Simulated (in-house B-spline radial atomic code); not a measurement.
Ionisation energies along the 27-electron series, configuration 1s2 2s2 2p6 3s2 3p6 3d3/2(4) 3d5/2(5), as differences of self-consistent energies. Dirac energy differences include first-order Breit, QED and recoil terms. NIST's values go from ground level to ground level; the uncertainty of those that are theory runs from under 0.1 % in few-electron ions to several per cent in heavy many-electron ones. Computed with a radial B-spline atomic code at the basis-set limit: Dirac-Hartree-Fock, jj configuration that fills j = l - 1/2 first, finite nuclei.

For ions that NIST doesn't list, the configuration is carried over from the isoelectronic series.

A number in brackets counts the electrons of a j subshell.

```csv
ion,configuration after,ionisation energy (eV),IE/(q+1)² (eV),-ε less Coulomb ΔSCF (eV),Breit and QED recoil part (eV),tabulated value (eV),tabulated kind,computed minus tabulated (eV)
Bh80+,[Ar] 3d3/2(4) 3d5/2(4),11139.1,1.6978,3.5176,-12.572,11130,tabulated theory,9
Hs81+,[Ar] 3d3/2(4) 3d5/2(4),11402.1,1.6957,3.5139,-13.027,11390,tabulated theory,12
Mt82+,[Ar] 3d3/2(4) 3d5/2(4),11668.3,1.6938,3.5102,-13.493,11660,tabulated theory,8
Ds83+,[Ar] 3d3/2(4) 3d5/2(4),?,?,?,?,?,tabulated theory,?
Rg84+,[Ar] 3d3/2(4) 3d5/2(4),?,?,?,?,-,-,-
Cn85+,[Ar] 3d3/2(4) 3d5/2(4),?,?,?,?,-,-,-
Fl87+,[Ar] 3d3/2(4) 3d5/2(4),13045.5,1.6846,3.4889,-15.984,-,-,-
Mc88+,[Ar] 3d3/2(4) 3d5/2(4),13330.2,1.6829,3.4841,-16.513,-,-,-
Lv89+,[Ar] 3d3/2(4) 3d5/2(4),13618.0,1.6812,3.4791,-17.053,-,-,-
Ts90+,[Ar] 3d3/2(4) 3d5/2(4),13908.9,1.6796,3.4739,-17.603,-,-,-
Og91+,[Ar] 3d3/2(4) 3d5/2(4),14202.9,1.678,3.4685,-18.164,-,-,-
```

(1) Fill in the row of Ds83+.

(2) Fill in the row of Rg84+.

(3) Fill in the row of Cn85+.

Results:

(1) ionisation energy (eV): 11937.6; IE/(q+1)² (eV): 1.6918; -ε less Coulomb ΔSCF (eV): 3.5063; Breit and QED recoil part (eV): -13.97; tabulated value (eV): 11930; computed minus tabulated (eV): 8.

(2) ionisation energy (eV): 12209.9; IE/(q+1)² (eV): 1.69; -ε less Coulomb ΔSCF (eV): 3.5022; Breit and QED recoil part (eV): -14.458.

(3) ionisation energy (eV): 12485.3; IE/(q+1)² (eV): 1.6881; -ε less Coulomb ΔSCF (eV): 3.4979; Breit and QED recoil part (eV): -14.956.

Run times: 22 timed runs behind this took 0.22 to 0.62 s of wall time each (median 0.34 s), on one thread (processor not recorded).
